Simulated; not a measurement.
A nudged elastic band was laid between two geometries of CH₈GaN (11 atoms, charge 0, multiplicity 1).

The calculation used RKS PBE-D4/def2-SVP.

```yaml
movable_images: 5
climbing_image: yes
spring: 5.0 eV/Å²
optimiser: quadratic models (default)
start_path: through a guess of the saddle point
force_threshold: 0.05 eV/Å
iteration_limit: 60
end_points: relaxed
```

Initial state:

```xyz
11
Properties=species:S:1:pos:R:3
Ga 0.045 0.005 0.261
H -0.116 0.732 1.670
H 1.504 -0.055 -0.376
H -1.210 -0.003 -0.722
N -0.094 -2.033 0.958
H -0.104 -2.640 0.126
C 0.980 -2.430 1.886
H 0.884 -3.478 2.243
H 1.956 -2.309 1.379
H 0.970 -1.750 2.759
H -1.018 -2.142 1.399
```

Final state:

```xyz
11
Properties=species:S:1:pos:R:3
Ga 0.456 -0.690 -0.666
H -1.352 -0.198 3.169
H 1.923 -0.132 -0.752
H -0.785 -0.354 -1.570
N 0.151 -1.891 0.688
H -0.782 -2.306 0.776
C 1.100 -2.413 1.654
H 1.238 -3.516 1.570
H 2.095 -1.948 1.497
H 0.801 -2.197 2.706
H -1.047 -0.458 2.510
```

Question: Which bonds break or form, and what moves?

Answer: Bonds broken: Ga1–H2, N5–H11. Bonds formed: H2–H11. CH8GaN becomes CH6GaN + H2.

Question: What energy profile does the band end with?

Answer: It converged. The highest image is number 3 of 0 to 6, 1.50 eV above the first end and 0.74 eV above the last; the last end lies 0.75 eV above the first. Beside the main top the profile has a ripple of under 15 meV (maxima at images 1, 3), which may be a very shallow well or noise. Neighbouring images differ by up to 1.5 eV, so the band resolves the path poorly. A vibrational analysis at the climbing image gives one clearly imaginary mode, 961i cm⁻¹: a first-order saddle point. The orbitals stay closed-shell, which can raise the energy where a bond breaks towards radicals; this wasn't checked here.

| image | path coordinate (Å) | energy (eV) | Ga1–H2 (Å) | N5–H11 (Å) | H2–H11 (Å) |
| --- | --- | --- | --- | --- | --- |
| 0 | 0.00 | 0.00 | 1.59 | 1.03 | 3.02 |
| 1 | 3.03 | 0.02 | 1.59 | 1.03 | 2.81 |
| 2 | 6.05 | 0.01 | 1.59 | 1.03 | 3.11 |
| 3 | 9.08 | 1.50 | 1.94 | 1.50 | 0.97 |
| 4 | 10.30 | 0.83 | 2.87 | 2.55 | 0.77 |
| 5 | 11.51 | 0.77 | 3.69 | 2.71 | 0.77 |
| 6 | 12.73 | 0.75 | 4.27 | 2.61 | 0.77 |

Question: What is the geometry of the highest image?

Answer: 
```xyz
11
Properties=species:S:1:pos:R:3:forces:R:3
Ga 0.121 -0.466 -0.143 0.00 0.00 0.00
H -0.498 0.458 1.443 0.00 0.00 0.00
H 1.612 0.005 -0.308 0.00 0.00 0.00
H -1.080 -0.338 -1.149 0.00 0.00 0.00
N -0.105 -1.888 1.224 0.00 0.00 0.00
H -0.915 -2.505 1.090 0.00 0.00 0.00
C 1.031 -2.584 1.812 0.00 0.00 0.00
H 1.492 -3.347 1.140 0.00 0.00 0.00
H 1.829 -1.853 2.060 0.00 0.00 0.00
H 0.756 -3.098 2.759 0.00 0.00 0.00
H -0.446 -0.490 1.656 0.00 0.00 0.00
```

Run time: 2.2 min on 2 threads of AMD EPYC 9R45 96-Core Processor (Zen 5), with other jobs on the host, peak memory 0.16 GiB.
